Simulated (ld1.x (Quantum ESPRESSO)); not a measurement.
## PBE RRKJ dataset for Pb, scalar-relativistic all-electron reference.

Input for ld1.x (Quantum ESPRESSO) 7.5:

```
&input
   title='Pb', zed=82., rel=1, dft='PBE', iswitch=3,
   config='[Xe] 4f14 5d10 6s2 6p2',
   nld=3, rlderiv=1.85, eminld=-13.0, emaxld=5.0, deld=0.04
 /
 &inputp
   pseudotype=2, tm=.false., lloc=0,
   nlcc=.true., new_core_ps=.true.,
   file_pseudopw='Pb.UPF', file_wfcaegen='ae.wfc', file_wfcncgen='nc.wfc', file_beta='beta', file_chi='chi'
 /
3
5P  2  1   6.00   0.00  0.40  0.40  0.0
5D  3  2  10.00   0.00  1.70  1.70  0.0
5S  1  0   2.00   0.00  1.30  1.30  0.0
 &test
   configts(1)='5s2 5p6 5d10 6s2 6p2'
 /
```

Command:

```bash
ld1.x < Pb.in > Pb.out
```

Output (shortened: banner, matrices, multipoles, cross overlaps and the repeated all-electron block are left out):

```
[... start of the log left out ...]
     s(2P/2P) =  1.000000  <r> =   0.0614  <r2> =    0.0046  r(max) =   0.0476
     s(3S/3S) =  1.000000  <r> =   0.1745  <r2> =    0.0348  r(max) =   0.1601
     s(3P/3P) =  1.000000  <r> =   0.1765  <r2> =    0.0361  r(max) =   0.1622
     s(4S/4S) =  1.000000  <r> =   0.3842  <r2> =    0.1665  r(max) =   0.3609
     s(4P/4P) =  1.000000  <r> =   0.4100  <r2> =    0.1909  r(max) =   0.3842
     s(3D/3D) =  1.000000  <r> =   0.1599  <r2> =    0.0299  r(max) =   0.1311
     s(5S/5S) =  1.000000  <r> =   0.8534  <r2> =    0.8160  r(max) =   0.7932
     s(5P/5P) =  1.000000  <r> =   0.9771  <r2> =    1.0769  r(max) =   0.8766
     s(4D/4D) =  1.000000  <r> =   0.4310  <r2> =    0.2143  r(max) =   0.3890
     s(4F/4F) =  1.000000  <r> =   0.4539  <r2> =    0.2467  r(max) =   0.3520
     s(5D/5D) =  1.000000  <r> =   1.3050  <r2> =    1.9863  r(max) =   1.0707
     s(6S/6S) =  1.000000  <r> =   2.3105  <r2> =    6.0709  r(max) =   1.9509
     s(6P/6P) =  1.000000  <r> =   3.3779  <r2> =   13.3649  r(max) =   2.6665

     ------------------------ End of All-electron run ------------------------

     --------------------- Generating NC pseudopotential ---------------------

      Generating local pot.: lloc=0, matching radius rcloc =   1.3000

      Computing core charge for nlcc:

       r > 0.68 : true rho core
      Core charge pseudized with two Bessel functions
      Integrated core pseudo-charge :  37.13

      Wfc   5P  rcut= 0.404  Estimated cut-off energy=     1160.75 Ry
     l=   1 Node at 0.08465092
      This function has    1 nodes for 0 < r <    0.404

 %%%%%%%%%%%%%%%%%%%%%%%%%%%%%%%%%%%%%%%%%%%%%%%%%%%%%%%%%%%%%%%%%%%%%%%%%%%%%%
     Error in routine compute_phi (1):
     phi has nodes before r_c
 %%%%%%%%%%%%%%%%%%%%%%%%%%%%%%%%%%%%%%%%%%%%%%%%%%%%%%%%%%%%%%%%%%%%%%%%%%%%%%

     stopping ...
```

The run stopped because the RRKJ expansion in Bessel functions gave a pseudo-wave with a node inside its radius.

The run took about 0.64 s on one core of a shared server CPU.
